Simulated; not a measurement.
`C[OH+][Al-]([CH3])([CH3])[Cl]`. Charge 0, multiplicity 1.

```
atom   x (Å)   y (Å)   z (Å)
  C1   1.009  -1.821  -0.634
  O2   0.393  -0.648  -1.176
 Al3  -0.615   0.690  -0.111
  C4  -1.141  -0.303   1.494
  C5   0.559   2.247  -0.027
 Cl6  -2.144   0.764  -1.654
  H7   1.671  -1.490   0.163
  H8   0.259  -2.500  -0.225
  H9   1.594  -2.315  -1.409
 H10  -0.195  -0.860  -1.914
 H11  -0.288  -0.573   2.125
 H12  -1.692  -1.220   1.265
 H13  -1.802   0.312   2.114
 H14   1.468   2.043   0.549
 H15   0.865   2.583  -1.021
 H16   0.060   3.091   0.460
```

Task: What are the harmonic wavenumbers in cm⁻¹ at PBE0-D4/def2-TZVP (finite differences of forces, unscaled)? (Estimate.)

Result: Computed: 42, 93, 105, 113, 123, 133, 149, 176, 193, 232, 378, 418, 549, 598, 601, 613, 691, 710, 732, 1058, 1102, 1182, 1221, 1222, 1356, 1439, 1444, 1446, 1451, 1477, 1491, 1500, 3028, 3032, 3070, 3103, 3106, 3110, 3119, 3155, 3181, 3762.

Task: Is this a minimum?

Result: Yes, all 42 modes are real.

Task: Give the ideal-gas thermochemistry at 298.15 K and 1 bar (rigid rotor, harmonic oscillator; point group C1, symmetry number 1).

Result: Zero-point energy 333.2 kJ/mol; H(298) − E = 365.4 kJ/mol; entropy 437.5 J/(mol·K), of which translation 169.0, rotation 120.0, vibration 148.5; G(298) − E = 234.9 kJ/mol. Modes under 100 cm⁻¹ are hindered rotations or soft bends, so the harmonic entropy is rough.

Task: And at 400, 500, 600, 800 and 1000 K?

Result: 
| T (K) | H − E (kJ/mol) | S (J/mol/K) | G − E (kJ/mol) |
| --- | --- | --- | --- |
| 400 | 383.2 | 488.8 | 187.7 |
| 500 | 403.2 | 533.4 | 136.6 |
| 600 | 425.4 | 573.6 | 81.2 |
| 800 | 474.7 | 644.4 | -40.8 |
| 1000 | 529.5 | 705.4 | -175.9 |

Wall-clock times of runs on this molecule (16 atoms): PBE0-D4/def2-TZVP relaxation, 1.7 min; PBE0-D4/def2-TZVP vibrational analysis, 7.8 min. They ran on 4 threads of Arm Neoverse V2. The hosts were shared, and the program was a development build.
